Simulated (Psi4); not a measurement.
C$_{5}$H$_{5}$In, triplet, at the geometry of the source list (the spin is typed, not shown lowest) (all electrons, no relativity); BLYP/3-21G run with Psi4 1.11.

Here is a job for Psi4.
```
memory 2 GB

molecule {
0 3
In    1.50180000    0.15170000   -1.54640000
C     0.36990000   -1.04090000    0.48350000
C    -0.63820000   -0.90110000   -0.48390000
C    -0.91920000    0.46900000   -0.62320000
C    -0.08390000    1.17480000    0.25720000
C     0.71380000    0.24120000    0.94120000
H     0.72700000   -1.97450000    0.89300000
H    -1.19070000   -1.70740000   -0.94410000
H    -1.72360000    0.89110000   -1.20750000
H    -0.13520000    2.23310000    0.46670000
H     1.37820000    0.46310000    1.76370000
}

set {
  basis 3-21g
  reference uks
  scf_type pk
  guess gwh
}

energy('blyp')
print_variables()
```

Task: Predict the main parts of the log of this Psi4 run.

Result: 
```
   => Loading Basis Set <=

    Name: 3-21G
    Role: ORBITAL
    Keyword: BASIS

         ---------------------------------------------------------
                                   SCF
               by Justin Turney, Rob Parrish, Andy Simmonett
                          and Daniel G. A. Smith
                              UKS Reference
         ---------------------------------------------------------

  ==> Geometry <==

    Molecular point group: c1
    Full point group: C1

    Geometry (in Angstrom), charge = 0, multiplicity = 3:

       Center              X                  Y                   Z               Mass
    ------------   -----------------  -----------------  -----------------  -----------------
         IN           0.585288925052     0.059161930734    -0.602710331286   114.903878776000
         C           -0.546611074948    -1.133438069266     1.427189668714    12.000000000000
         C           -1.554711074948    -0.993638069266     0.459789668714    12.000000000000
         C           -1.835711074948     0.376461930734     0.320489668714    12.000000000000
         C           -1.000411074948     1.082261930734     1.200889668714    12.000000000000
         C           -0.202711074948     0.148661930734     1.884889668714    12.000000000000
         H           -0.189511074948    -2.067038069266     1.836689668714     1.007825032230
         H           -2.107211074948    -1.799938069266    -0.000410331286     1.007825032230
         H           -2.640111074948     0.798561930734    -0.263810331286     1.007825032230
         H           -1.051711074948     2.140561930734     1.410389668714     1.007825032230
         H            0.461688925052     0.370561930734     2.707389668714     1.007825032230

  Running in c1 symmetry.

  Rotational constants: A =      0.15103  B =      0.05992  C =      0.05991 [cm^-1]
  Rotational constants: A =   4527.80686  B =   1796.28419  C =   1796.09308 [MHz]
  Nuclear repulsion =  486.826905615762769

  Charge       = 0
  Multiplicity = 3
  Electrons    = 84
  Nalpha       = 43
  Nbeta        = 41

  ==> Algorithm <==

  SCF Algorithm Type is PK.
  DIIS enabled.
  MOM disabled.
  Fractional occupation disabled.
  Guess Type is GWH.
  Energy threshold   = 1.00e-06
  Density threshold  = 1.00e-06
  Integral threshold = 1.00e-12

  ==> Primary Basis <==

  Basis Set: 3-21G
    Blend: 3-21G
    Number of shells: 48
    Number of basis functions: 88
    Number of Cartesian functions: 88
    Spherical Harmonics?: false
    Max angular momentum: 2

  ==> DFT Potential <==

   => LibXC <=

    Version 7.1.2
    S. Lehtola, C. Steigemann, M. J. T. Oliveira, and M. A. L. Marques,  SoftwareX 7, 1–5 (2018) (10.1016/j.softx.2017.11.002)

   => Composite Functional: BLYP <=

    BLYP GGA Exchange-Correlation Functional

    P.J. Stephens et. al., J. Phys. Chem., 98, 11623-11627, 1994
    B. Miehlich et. al., Chem. Phys. Lett., 157(3), 200-206 1989

    Deriv               =              1
    GGA                 =           TRUE
    Meta                =          FALSE

    Exchange Hybrid     =          FALSE
    MP2 Hybrid          =          FALSE

   => Exchange Functionals <=

    1.0000     XC_GGA_X_B88

   => Correlation Functionals <=

    1.0000     XC_GGA_C_LYP

   => LibXC Density Thresholds  <==

    XC_GGA_C_LYP:  1.00E-14
    XC_GGA_X_B88:  1.00E-15

   => Molecular Quadrature <=

    Radial Scheme          =       TREUTLER
    Pruning Scheme         =           NONE
    Nuclear Scheme         =       TREUTLER

    Blocking Scheme        =         OCTREE
    BS radius alpha        =              1
    Pruning alpha          =              1
    Radial Points          =             75
    Spherical Points       =            302
    Total Points           =         233502
    Total Blocks           =           1773
    Max Points             =            256
    Max Functions          =             82
    Weights Tolerance      =       1.00E-15

[...]
   @UKS iter  70: -5909.78730979953161   -3.03557e-04   2.05931e-03 ADIIS/DIIS
   @UKS iter  71: -5909.78604350022033    1.26630e-03   2.09785e-03 ADIIS/DIIS
   @UKS iter  72: -5909.78751931037732   -1.47581e-03   2.26579e-03 ADIIS/DIIS
   @UKS iter  73: -5909.81541947783535   -2.79002e-02   1.68109e-03 ADIIS/DIIS
   @UKS iter  74: -5909.83667768662417   -2.12582e-02   6.88008e-04 ADIIS/DIIS
   @UKS iter  75: -5909.78747648055651    4.92012e-02   2.04096e-03 ADIIS/DIIS
   @UKS iter  76: -5909.83636683134409   -4.88904e-02   6.21539e-04 ADIIS/DIIS
   @UKS iter  77: -5909.83542182819656    9.45003e-04   6.78214e-04 ADIIS/DIIS
   @UKS iter  78: -5909.78791606239974    4.75058e-02   2.03288e-03 ADIIS/DIIS
   @UKS iter  79: -5909.78669518465995    1.22088e-03   2.06690e-03 ADIIS/DIIS
   @UKS iter  80: -5909.78582636002193    8.68825e-04   2.09012e-03 ADIIS/DIIS
   @UKS iter  81: -5909.78691608446297   -1.08972e-03   2.06099e-03 ADIIS/DIIS
   @UKS iter  82: -5909.78764511323243   -7.29029e-04   2.03323e-03 ADIIS/DIIS
   @UKS iter  83: -5909.83559558198158   -4.79505e-02   6.63408e-04 ADIIS/DIIS
   @UKS iter  84: -5909.78538385838692    5.02117e-02   2.10831e-03 ADIIS/DIIS
   @UKS iter  85: -5909.83313333488968   -4.77495e-02   8.57272e-04 ADIIS/DIIS
   @UKS iter  86: -5909.83604195405042   -2.90862e-03   6.71410e-04 ADIIS/DIIS
   @UKS iter  87: -5909.77816587539382    5.78761e-02   2.30244e-03 ADIIS/DIIS
   @UKS iter  88: -5909.83671000096911   -5.85441e-02   8.17512e-04 ADIIS/DIIS
   @UKS iter  89: -5909.78396340422933    5.27466e-02   2.14585e-03 ADIIS/DIIS
   @UKS iter  90: -5909.77473150381593    9.23190e-03   2.40616e-03 ADIIS/DIIS
   @UKS iter  91: -5909.77479426464743   -6.27608e-05   2.40456e-03 ADIIS/DIIS
   @UKS iter  92: -5909.77583929595312   -1.04503e-03   2.37726e-03 ADIIS/DIIS
   @UKS iter  93: -5909.83558601847562   -5.97467e-02   6.58800e-04 ADIIS/DIIS
   @UKS iter  94: -5909.78424330419512    5.13427e-02   2.13568e-03 ADIIS/DIIS
   @UKS iter  95: -5909.78322764749828    1.01566e-03   2.15543e-03 ADIIS/DIIS
   @UKS iter  96: -5909.83211049007514   -4.88828e-02   9.38149e-04 ADIIS/DIIS
   @UKS iter  97: -5909.83475197658390   -2.64149e-03   7.56871e-04 ADIIS/DIIS
   @UKS iter  98: -5909.78710255674196    4.76494e-02   2.05277e-03 ADIIS/DIIS
   @UKS iter  99: -5909.80512750617982   -1.80249e-02   1.80136e-03 ADIIS/DIIS
   @UKS iter 100: -5909.78675161519368    1.83759e-02   2.07208e-03 ADIIS/DIIS

PsiException: Could not converge SCF iterations in 100 iterations.

  Failed to converge.

Traceback (most recent call last):
  File "psi4", line 375, in <module>
  File "<string>", line 34, in <module>
  File "site-packages/psi4/driver/driver.py", line 533, in energy
  File "site-packages/psi4/driver/procrouting/proc.py", line 2760, in run_scf
  File "site-packages/psi4/driver/procrouting/proc.py", line 2047, in scf_helper
  File "site-packages/psi4/driver/procrouting/scf_proc/scf_iterator.py", line 93, in scf_compute_energy
  File "site-packages/psi4/driver/procrouting/scf_proc/scf_iterator.py", line 86, in scf_compute_energy
  File "site-packages/psi4/driver/procrouting/scf_proc/scf_iterator.py", line 609, in scf_iterate

psi4.driver.p4util.exceptions.SCFConvergenceError: Could not converge SCF iterations in 100 iterations.

Printing out the relevant lines from the Psithon --> Python processed input file:
    core.IO.set_default_namespace("")
    core.set_global_option("BASIS", "3-21g")
    core.set_global_option("REFERENCE", "uks")
    core.set_global_option("SCF_TYPE", "pk")
    core.set_global_option("GUESS", "gwh")
--> energy('blyp')
    print_variables()

!-------------------------------------------------------!
!                                                       !
!  Could not converge SCF iterations in 100 iterations. !
!                                                       !
!-------------------------------------------------------!
```

Convergence was not reached.
